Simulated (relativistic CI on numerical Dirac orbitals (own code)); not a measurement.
Energy levels of No⁶⁴⁺

These numbers are calculated, not measured: Dirac-Coulomb-Breit CI, orbitals from a KLI potential per configuration, a model potential for QED, unscaled Slater integrals (own radial code, finite nucleus).

Configuration list (outside the closed core [Ar] 3d10): 4s2 4p6 4d2, 4s2 4p6 4d 4f, 4s2 4p5 4d3, 4s2 4p5 4d2 4f, 4s 4p6 4d3, 4s 4p6 4d2 4f, 4s2 4p6 4f 5s, 4s2 4p6 4d 5s, 4s2 4p6 4d 5p, 4s2 4p6 4d 5d, 4s2 4p5 4d2 5s, 4s2 4p6 4d 5f, 4s2 4p6 4d 5g, 4s2 4p6 5s 5p, 4s 4p6 4d2 5s, 4s2 4p6 4d 6s, 4s2 4p6 4d 6d, 4s2 4p6 4d 6g, 4s2 4p6 4f2, 4s2 4p5 4f3, 4s 4p6 4f3, 4p6 4d4, 4p5 4d5, 4p5 4d4 4f, 4s2 4p6 4f 5p, 4s2 4p5 4f2 5p, 4s 4p6 4f2 5p, 4s2 4p6 5s2, 4s2 4p5 4f 5s2, 4s 4p6 4f 5s2, 4s2 4p6 5p2, 4s2 4p5 4f 5p2, 4s 4p6 4f 5p2, 4p6 4d3 5s, 4p5 4d4 5s, 4p5 4d3 4f 5s, 4s 4p6 4d 5s2, 4s 4p5 4d 4f 5s2, 4p6 4d 4f 5s2. Double excitations out of closed p, d and f shells are left out; levels of such configurations are missing from the list, as are those of other unlisted configurations, and high levels can miss mixing partners. These lack a partner that the ground configuration has and come out too high: 4s2 4p5 4d2 5s, 4s 4p6 4d2 5s.

The lowest level is 4s2 4p6 4d2 3F_2, with 70 % of that term; Hund's rules for 4s2 4p6 4d2 give 3F with J = 2, in agreement.

```csv
No.,Configuration,Term,J,E (eV),%,Lifetime (s),jj configuration (%)
1,4s2 4p6 4d2,3F,2,0.000,70,,4d3/2^2 (99)
2,4s2 4p6 4d2,3P,0,14.785,65,8.91e-02,4d3/2^2 (99)
3,4s2 4p6 4d2,3F,3,99.048,100,1.10e-07,4d3/2 4d5/2 (100)
4,4s2 4p6 4d2,3P,2,105.340,50,2.40e-07,4d3/2 4d5/2 (99)
5,4s2 4p6 4d2,3P,1,107.929,100,1.82e-07,4d3/2 4d5/2 (100)
6,4s2 4p6 4d2,1G,4,107.976,76,8.65e-05,4d3/2 4d5/2 (99)
7,4s2 4p6 4d2,3F,4,203.135,76,8.54e-08,4d5/2^2 (99)
8,4s2 4p6 4d2,1D,2,208.456,47,8.27e-08,4d5/2^2 (100)
9,4s2 4p6 4d2,1S,0,223.627,65,6.60e-08,4d5/2^2 (99)
10,4p5 4d3(2D),3D°,2,268.987,28,3.82e-11,4p3/2^3 4d3/2^3 (99)
11,4p5 4d3(4F),5D°,1,273.734,24,2.28e-11,4p3/2^3 4d3/2^3 (97)
12,4p5 4d3(2D),3P°,0,274.789,50,9.49e-09,4p3/2^3 4d3/2^3 (99)
13,4p5 4d3(2D),3F°,3,276.692,26,7.96e-11,4p3/2^3 4d3/2^3 (99)
14,4p5 4d3(4F),5F°,3,360.705,37,5.76e-11,4p3/2^3 4d3/2^2 4d5/2 (99)
15,4p5 4d3(4P),5S°,2,364.965,25,5.20e-11,4p3/2^3 4d3/2^2 4d5/2 (99)
16,4p5 4d3(4F),5G°,4,365.288,31,1.03e-10,4p3/2^3 4d3/2^2 4d5/2 (99)
17,4p5 4d3(4F),5D°,2,369.162,38,2.28e-11,4p3/2^3 4d3/2^2 4d5/2 (98)
18,4p5 4d3(4F),5D°,1,369.588,40,3.70e-11,4p3/2^3 4d3/2^2 4d5/2 (99)
19,4p5 4d3(2F),3G°,5,371.196,34,4.93e-11,4p3/2^3 4d3/2^2 4d5/2 (98)
20,4p5 4d3(4F),5D°,0,371.419,41,3.80e-11,4p3/2^3 4d3/2^2 4d5/2 (98)
21,4p5 4d3(2G),3F°,4,371.804,28,5.61e-11,4p3/2^3 4d3/2^2 4d5/2 (98)
22,4p5 4d3(2G),3H°,6,371.843,42,7.37e-03,4p3/2^3 4d3/2^2 4d5/2 (100)
23,4p5 4d3(4F),3G°,3,371.850,43,4.12e-11,4p3/2^3 4d3/2^2 4d5/2 (98)
24,4p5 4d3(4F),3G°,4,377.182,34,1.02e-10,4p3/2^3 4d3/2^2 4d5/2 (99)
25,4p5 4d3(4P),3D°,2,378.179,33,4.77e-11,4p3/2^3 4d3/2^2 4d5/2 (99)
26,4p5 4d3(2P),3S°,1,378.341,32,2.16e-11,4p3/2^3 4d3/2^2 4d5/2 (99)
27,4p5 4d3(4F),3G°,3,379.726,27,2.96e-11,4p3/2^3 4d3/2^2 4d5/2 (98)
28,4p5 4d3(2G),1H°,5,383.753,32,1.16e-10,4p3/2^3 4d3/2^2 4d5/2 (99)
29,4p5 4d3(2H),3G°,3,387.079,41,1.71e-12,4p3/2^3 4d3/2^2 4d5/2 (66)
30,4p5 4d3(2D),3F°,4,389.775,42,1.63e-10,4p3/2^3 4d3/2^2 4d5/2 (98)
31,4p5 4d3(2G),3F°,2,391.679,23,3.01e-12,4p3/2^3 4d3/2^2 4d5/2 (88)
32,4s2 4p5 4d3,3F°,2,394.430,24,1.76e-12,4p3/2^3 4d3/2^2 4d5/2 (72)
33,4p5 4d3(2D),3D°,3,400.084,46,7.00e-11,4p3/2^3 4d3/2^2 4d5/2 (98)
34,4p5 4d3(2F),3D°,1,406.283,25,1.43e-12,4p3/2^3 4d3/2^2 4d5/2 (61)
35,4p5 4d3(4P),3D°,1,407.402,43,3.10e-13,4p3/2^3 4d3/2^2 4d5/2 (98)
36,4s2 4p6 4d 4f,3H°,4,412.993,81,2.02e-10,4d3/2 4f5/2 (99)
37,4s2 4p6 4d 4f,3F°,2,435.157,36,2.38e-13,4d3/2 4f5/2 (61)
38,4s2 4p6 4d 4f,3G°,4,446.382,36,6.48e-12,4d3/2 4f7/2 (83)
39,4s2 4p6 4d 4f,3F°,3,449.725,42,1.67e-12,4d3/2 4f7/2 (76)
40,4s2 4p6 4d 4f,3H°,5,453.494,50,9.20e-12,4d3/2 4f7/2 (80)
41,4s2 4p6 4d 4f,3P°,2,454.219,35,1.03e-11,4d3/2 4f7/2 (68)
42,4s2 4p6 4d 4f,3G°,3,455.647,40,1.44e-13,4d3/2 4f5/2 (63)
43,4p5 4d3(4F),5F°,4,460.767,31,1.12e-10,4p3/2^3 4d3/2 4d5/2^2 (98)
44,4s2 4p6 4d 4f,3D°,1,461.316,29,1.65e-13,4d3/2 4f5/2 (61)
45,4p5 4d3(4F),5G°,5,465.301,45,3.39e-11,4p3/2^3 4d3/2 4d5/2^2 (96)
```

Energies count from the lowest computed level; ° marks odd parity; lifetimes are radiative, by E1, M1, E2, M2, E3 decay to levels of this space only. Percentages are summed over parent terms; the parents shown are those of the largest component, closed shells are left out there. Filled j subshells are mostly left out of the jj labels.

The mean weight of the leading LS term, summed over parents, in these 45 levels is 44 %, and that of the leading jj configuration (from the same eigenvectors) 92 %, so jj coupling describes them better and the LS labels are nominal.

At this charge energies of transitions that change n are usually good to better than 1 %, and those within a shell (Δn = 0) to a few per cent.

LS names give the leading component of a level, which can be under half, so a name can repeat, a term be missing and a line seem to break the LS rules.

The run behind this took 25 s of wall time on one thread of Arm Neoverse N1. The host was shared with other jobs, which can slow a run.
